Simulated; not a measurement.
`S[Si@H]1O[C@@H]1Cl` + H₂O → `O[Si@@H]1O[C@@H]1Cl` + H₂S at 298.15 K and 1 bar (formal hydrolysis of the Si–S bond).

Program: an electronic-structure code. Geometries: PBE0-D4/def2-TZVP. ΔE: electronic, gas phase. CCSD(T)/CBS is the MP2 limit (def2-TZVPP, def2-QZVPP) plus CCSD(T) − MP2 in def2-TZVPP, frozen cores. This one scheme is used for every species. Each species was taken in one conformer, which may not be the lowest.

| species | CCSD(T)/CBS energy (Eh) | H − E (kJ/mol) | S (J/(mol·K)) |
| --- | --- | --- | --- |
| `S[Si@H]1O[C@@H]1Cl` | -1261.67177 | 124.8 | 345.0 |
| H₂O | -76.37941 | 66.4 | 188.7 |
| `O[Si@@H]1O[C@@H]1Cl` | -939.09654 | 135.7 | 323.0 |
| H₂S | -398.97279 | 49.9 | 205.7 |

H − E and S are ideal-gas, rigid-rotor, harmonic terms from PBE0-D4/def2-TZVP, for one conformer and one mirror image of each species. 1 Eh = 2625.50 kJ/mol, R = 8.31446 J/(mol·K).

Problem. By hand: ΔE, ΔH, ΔS and ΔG.

Solution. ΔE = (-939.09654) + (-398.97279) − (-1261.67177) − (-76.37941) = -0.01815 Eh = -47.7 kJ/mol. Δ(H − E) = 135.7 + 49.9 − 124.8 − 66.4 = -5.6, so ΔH = -53.3 kJ/mol. ΔS = 323.0 + 205.7 − 345.0 − 188.7 = -5.0 J/(mol·K). ΔG = -53.3 − 298.15 × (-5.0)/1000 = -51.8 kJ/mol.

Problem. By hand: the equilibrium constant, and the temperature at which ΔG would vanish if ΔH and ΔS stayed fixed.

Solution. log₁₀ K = −ΔG/(RT ln 10) = 9.1. ΔG = 0 at ΔH/ΔS = 10660 K, far beyond where these terms or the molecules hold.

The number of gas molecules stays the same, so ΔS is small and ΔH decides. A doubt of 5 kJ/mol in ΔE shifts log₁₀ K by 0.9 here. Other conformers and mirror images would add mixing entropy, several J/(mol·K) or more a flexible species. These are equilibria of isolated gas molecules and say nothing of rates. Largest T1 diagnostic: 0.014 (customary marks: 0.02 for closed shells, 0.045 for open ones).

Wall times of runs on species here (3 to 8 atoms): PBE0-D4/def2-TZVPP single point (4 runs), 0.2 to 4.7 s each; MP2/def2-QZVPP single point (2 runs), 15 to 27 s each; PBE0-D4/def2-TZVP relaxation (4 runs), 0.6 to 54 s each; PBE0-D4/def2-TZVP vibrational analysis (4 runs), 0.8 s to 3.1 min each. They ran on 2 to 4 threads of Arm Neoverse V1 or Arm Neoverse V2 (where recorded). Some hosts were shared, so the times are rough. The program was a development build.
